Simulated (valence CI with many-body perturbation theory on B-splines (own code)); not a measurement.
**E1 transitions of Mt XXIX**

Computed by relativistic CI+MBPT: three valence electrons over a frozen Dirac-Fock core [Xe] 4f14 5d10, radial functions for each j: 8 s, 8 p, 9 d, 9 f, 6 g, 3 h, 2 i, with the one-electron correlation potential Σ1 (screened to all orders), the two-electron term Σ2, the three-electron term Σ3, Breit, model QED; selected single and double excitations, second order for the rest, scaled by the run's own slope (own B-spline code, finite nucleus).

No measured spectrum was set against this ion. As an estimate, large intervals hold to a few tenths of a per cent, small ones and those within an open d or f shell to about a per cent. Core correlation moves these levels by up to 13000 cm⁻¹, and in measured spectra 5 to 20 % of such shifts remained as error; rates that hang on mixing are uncertain with them. The start configuration was taken from a lighter ion of the sequence.

Lines 101 to 150 of 216 in falling wavelength, among levels below 25.521 eV, chosen from the strongest by gf and those to the six lowest levels. Wavelengths and rates use the calculated energies. Electric multipoles are in the length gauge, E1 and E2 with the static RPA response of the core. Weak lines are less certain than strong ones. Lines between different terms over intervals too small for the method are left out, as are lines whose strength nearly cancels. Where a level lies close to another of its J and parity, the split of strength between their lines is uncertain. The highest levels of a list are the least certain.

Levels are named by their leading jj configuration (3d3/2^4 stands for four electrons in 3d with j = 3/2), which in mixed levels can hold well under half, so a name can repeat and another be missing. Letters in brackets count levels of one name in rising energy.

```
λ vac (Å)                        Upper                        Lower   A (s⁻¹)  S (a.u.) with core polarisation  S without
     1648      (5f5/2 5f7/2 6s) J=13/2       (5f5/2^2 5f7/2) J=13/2  5.57e+03                         1.72e-04   2.51e-04
     1644    (5f5/2 5f7/2^2) J=3/2 [a]           (5f5/2^2 6s) J=5/2  3.70e+03                         3.24e-05   4.91e-05
     1643           (5f7/2^2 6s) J=7/2           (5f5/2 6s^2) J=5/2  4.45e+03                         7.80e-05   1.19e-04
     1627          (5f7/2^2 6s) J=13/2   (5f5/2 5f7/2^2) J=13/2 [a]  9.70e+03                         2.89e-04   4.31e-04
     1606           (5f7/2 6s^2) J=7/2   (5f5/2 5f7/2 6s) J=7/2 [b]  7.78e+03                         1.27e-04   1.83e-04
     1579   (5f5/2 5f7/2 6s) J=5/2 [b]    (5f5/2^2 5f7/2) J=7/2 [a]  1.25e+04                         1.46e-04   2.16e-04
     1538       (5f5/2 5f7/2 6s) J=1/2    (5f5/2^2 5f7/2) J=3/2 [b]  9.59e+04                         3.44e-04   5.14e-04
     1534   (5f5/2 5f7/2 6s) J=5/2 [b]    (5f5/2^2 5f7/2) J=3/2 [a]  4.77e+04                         5.10e-04   7.50e-04
     1533           (5f7/2^2 6s) J=5/2    (5f5/2 5f7/2^2) J=3/2 [a]  4.66e+04                         4.97e-04   7.29e-04
     1533       (5f5/2 5f7/2 6s) J=1/2        (5f5/2^2 5f7/2) J=1/2  2.53e+04                         8.98e-05   1.32e-04
     1528             (5f7/2^3) J=11/2      (5f5/2 5f7/2 6s) J=13/2  2.07e+04                         4.37e-04   6.59e-04
     1520           (5f7/2 6s^2) J=7/2   (5f5/2 5f7/2 6s) J=5/2 [a]  8.21e+03                         1.14e-04   1.67e-04
     1508           (5f7/2^2 6s) J=3/2    (5f5/2 5f7/2^2) J=5/2 [a]  6.55e+04                         4.44e-04   6.57e-04
     1506              (5f7/2^3) J=5/2   (5f5/2 5f7/2 6s) J=5/2 [b]  6.81e+03                         6.89e-05   1.06e-04
     1495           (5f7/2 6s^2) J=7/2   (5f5/2 5f7/2 6s) J=9/2 [b]  2.25e+04                         2.97e-04   4.48e-04
     1494    (5f5/2 5f7/2^2) J=9/2 [a]           (5f5/2^2 6s) J=9/2  3.72e+03                         6.11e-05   9.23e-05
     1480    (5f5/2 5f7/2^2) J=3/2 [a]           (5f5/2^2 6s) J=3/2  3.48e+03                         2.23e-05   3.37e-05
     1450    (5f5/2 5f7/2^2) J=5/2 [a]           (5f5/2^2 6s) J=5/2  6.11e+03                         5.52e-05   8.36e-05
     1446    (5f5/2 5f7/2^2) J=7/2 [c]   (5f5/2 5f7/2 6s) J=9/2 [a]  3.71e+04                         4.43e-04   6.68e-04
     1445   (5f5/2 5f7/2 6s) J=9/2 [b]   (5f5/2^2 5f7/2) J=11/2 [a]  4.17e+02                         6.20e-06   9.35e-06
     1441  (5f5/2 5f7/2 6s) J=11/2 [b]       (5f5/2^2 5f7/2) J=13/2  1.74e+04                         3.08e-04   4.63e-04
     1435    (5f5/2 5f7/2^2) J=7/2 [a]           (5f5/2^2 6s) J=9/2  5.12e+03                         5.97e-05   8.93e-05
     1411   (5f5/2 5f7/2 6s) J=7/2 [a]              (5f5/2^3) J=5/2  2.59e+01                         2.87e-07   4.37e-07
     1407           (5f7/2^2 6s) J=9/2    (5f5/2^2 5f7/2) J=9/2 [b]  3.62e+03                         4.98e-05   7.47e-05
     1398          (5f7/2^2 6s) J=11/2   (5f5/2 5f7/2^2) J=13/2 [a]  3.89e+04                         6.29e-04   9.31e-04
     1395              (5f7/2^3) J=9/2   (5f5/2 5f7/2 6s) J=9/2 [b]  1.14e+04                         1.54e-04   2.35e-04
     1391   (5f5/2 5f7/2^2) J=11/2 [a]           (5f5/2^2 6s) J=9/2  4.44e+02                         7.09e-06   1.11e-05
     1351           (5f7/2^2 6s) J=5/2           (5f5/2 6s^2) J=5/2  2.16e+04                         1.58e-04   2.42e-04
     1346           (5f5/2 6s^2) J=5/2           (5f5/2^2 6s) J=7/2  6.36e+03                         4.59e-05   6.68e-05
     1343           (5f7/2^2 6s) J=3/2    (5f5/2 5f7/2^2) J=3/2 [a]  4.77e+03                         2.28e-05   3.36e-05
     1317    (5f5/2 5f7/2^2) J=9/2 [a]           (5f5/2^2 6s) J=7/2  1.42e+00                         1.61e-08   2.84e-08
     1313   (5f5/2 5f7/2 6s) J=3/2 [b]    (5f5/2^2 5f7/2) J=3/2 [a]  1.10e+05                         4.93e-04   7.28e-04
     1301           (5f7/2 6s^2) J=7/2   (5f5/2 5f7/2 6s) J=9/2 [a]  3.26e+03                         2.83e-05   4.20e-05
     1292  (5f5/2 5f7/2 6s) J=11/2 [b]    (5f5/2^2 5f7/2) J=9/2 [a]  1.75e+03                         2.24e-05   3.59e-05
     1275    (5f5/2^2 5f7/2) J=7/2 [c]           (5f5/2^2 6s) J=9/2  9.59e+03                         7.85e-05   1.20e-04
     1272    (5f5/2 5f7/2^2) J=7/2 [a]           (5f5/2^2 6s) J=7/2  3.00e+03                         2.44e-05   3.72e-05
     1270          (5f7/2^2 6s) J=13/2   (5f5/2^2 5f7/2) J=11/2 [b]  2.49e+04                         3.53e-04   5.32e-04
     1264             (5f7/2^3) J=11/2   (5f5/2 5f7/2 6s) J=9/2 [b]  2.18e+03                         2.60e-05   3.88e-05
     1254   (5f5/2 5f7/2 6s) J=5/2 [a]              (5f5/2^3) J=5/2  2.46e+03                         1.44e-05   2.24e-05
     1242              (5f7/2^3) J=5/2   (5f5/2 5f7/2 6s) J=7/2 [b]  5.06e+04                         2.87e-04   4.27e-04
     1222          (5f7/2^2 6s) J=11/2    (5f5/2^2 5f7/2) J=9/2 [b]  9.71e+03                         1.05e-04   1.62e-04
     1212    (5f5/2 5f7/2^2) J=3/2 [b]           (5f5/2^2 6s) J=5/2  6.86e+04                         2.41e-04   3.66e-04
     1206      (5f5/2 5f7/2 6s) J=13/2   (5f5/2^2 5f7/2) J=11/2 [a]  2.41e+03                         2.92e-05   4.48e-05
     1203           (5f5/2^2 6s) J=1/2              (5f5/2^3) J=3/2  1.07e+04                         1.85e-05   2.54e-05
     1202           (5f7/2^2 6s) J=3/2           (5f5/2 6s^2) J=5/2  1.49e+05                         5.10e-04   7.64e-04
     1201   (5f5/2 5f7/2 6s) J=7/2 [b]              (5f5/2^3) J=5/2  7.29e+03                         4.99e-05   7.60e-05
     1190    (5f5/2 5f7/2^2) J=9/2 [b]           (5f5/2^2 6s) J=9/2  8.57e+03                         7.14e-05   1.05e-04
     1181              (5f7/2^3) J=9/2  (5f5/2 5f7/2 6s) J=11/2 [a]  2.09e+04                         1.70e-04   2.56e-04
     1169       (5f5/2 5f7/2 6s) J=1/2    (5f5/2^2 5f7/2) J=3/2 [a]  8.19e+04                         1.29e-04   1.96e-04
     1144    (5f5/2^2 5f7/2) J=7/2 [c]           (5f5/2^2 6s) J=7/2  2.25e+03                         1.33e-05   2.06e-05
```

Time and hardware: the run behind this took 2.5 min of wall time on one thread of Intel Xeon at 2.3 GHz. The host was shared with other jobs.
